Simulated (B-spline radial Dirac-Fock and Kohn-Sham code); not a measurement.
**Auger decay of the N3 hole in Cf⁴⁺**

System: the Cf⁴⁺ ion in the configuration 1s2 2s2 2p6 3s2 3p6 3d10 4s2 4p6 4d10 4f14 5s2 5p6 5d10 5f8 6s2 6p6, inside a Watson sphere of charge -4 and radius 2.7 Å (a model of the Madelung potential; inside it an electron's potential energy is raised by 21.3 eV).

Model: independent-particle rates on relativistic LDA orbitals of the hole state (multipoles up to L = 3, Coulomb Auger matrix elements, transition energies from Dirac-Fock). Program: an atomic code on a B-spline grid. Kinetic energies are configuration averages from the vacuum level; the two-hole energies are estimated from single-hole states.

```csv
transition,kinetic energy (eV),width (meV),share (%)
N3-N5O3,42.03,1430,15.6
N3-N4O4,103.2,206,2.3
N3-N4O5,115.8,302,3.3
N3-N5O4,162.4,1310,14.3
N3-N5O5,176.0,1560,17.1
N3-N4P3,239.6,73.7,0.8
N3-N5P1,254.5,254,2.8
N3-N6O1,273.9,107,1.2
N3-N5P2,282.5,239,2.6
N3-N7O1,289.8,252,2.8
N3-N5P3,299.4,219,2.4
N3-N5O6,306.4,119,1.3
N3-N5O7,308.4,151,1.7
N3-N7O2,369.9,188,2.1
N3-N6O3,439.8,545,6.0
N3-N7O3,455.8,661,7.2
N3-N6O5,573.6,81.1,0.9
N3-N7O5,589.7,113,1.2
N3-O2O3,639.4,60.7,0.7
N3-N6P3,697.4,60.8,0.7
N3-N7P3,713.3,74.3,0.8
N3-O3O3,723.2,75.9,0.8
N3-O3O4,843.1,94.4,1.0
N3-O3O5,857.4,125,1.4
```

Coster-Kronig rates are the weakest part of this model and often come out 1.5 to 2.5 times too large. The listed channels hold 91 % of the non-radiative rate. Summed by principal shells, of 9.14 eV in all: NNO 79.8 %, NNP 11.9 %, NOO 6.4 %, NOP 1.1 %, NNN 0.7 %.

Values without a named source are computed, but for edge energies of neutral atoms, which are taken from tables.
